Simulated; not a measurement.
Results of a calculation; reference values are marked as such.
All-electron atom: the plutonium ion Pu40+ in [Kr] 4d10 4f7 5s1 (not the ground configuration). Level of theory: scalar-relativistic Kohn-Sham, PBE, spin-polarised, spherical densities, point nucleus; open shells are filled with parallel spins first (spin-orbit coupling, left out, can overturn this in heavy ions) (a radial shooting solver on a logarithmic mesh with Libxc functionals).

Unscreened Slater integrals over Kohn-Sham orbitals (eV). They are taken over the spin-up orbitals.

\begin{tabular}{lr}
integral & value \\ \hline
F0(5s,5s) & 44.629 \\
F0(5s,4f) & 53.505 \\
G3(5s,4f) & 5.8219 \\
F0(5s,4d) & 52.868 \\
G2(5s,4d) & 6.3550 \\
F0(5s,4p) & 53.014 \\
G1(5s,4p) & 5.4533 \\
F0(4f,4f) & 81.089 \\
F2(4f,4f) & 43.165 \\
F4(4f,4f) & 28.224 \\
F6(4f,4f) & 20.668 \\
F0(4f,4d) & 77.480 \\
F2(4f,4d) & 38.654 \\
F4(4f,4d) & 25.111 \\
G1(4f,4d) & 40.004 \\
G3(4f,4d) & 27.493 \\
G5(4f,4d) & 20.168 \\
F0(4f,4p) & 77.971 \\
F2(4f,4p) & 39.442 \\
G2(4f,4p) & 31.638 \\
G4(4f,4p) & 23.130 \\
F0(4d,4d) & 75.571 \\
F2(4d,4d) & 38.532 \\
F4(4d,4d) & 26.177 \\
F0(4d,4p) & 75.931 \\
F2(4d,4p) & 38.932 \\
G1(4d,4p) & 48.698 \\
G3(4d,4p) & 31.068 \\
F0(4p,4p) & 76.488 \\
F2(4p,4p) & 39.836 \\
\end{tabular}

Derived for the open shells (J is the average intra-shell exchange parameter used in DFT+U). 4f: F4/F2 = 0.654, F6/F2 = 0.479, J = (286 F2 + 195 F4 + 250 F6)/6435 = 3.577 eV.

The run behind this took 0.22 s (wall time) on one thread (processor not recorded).
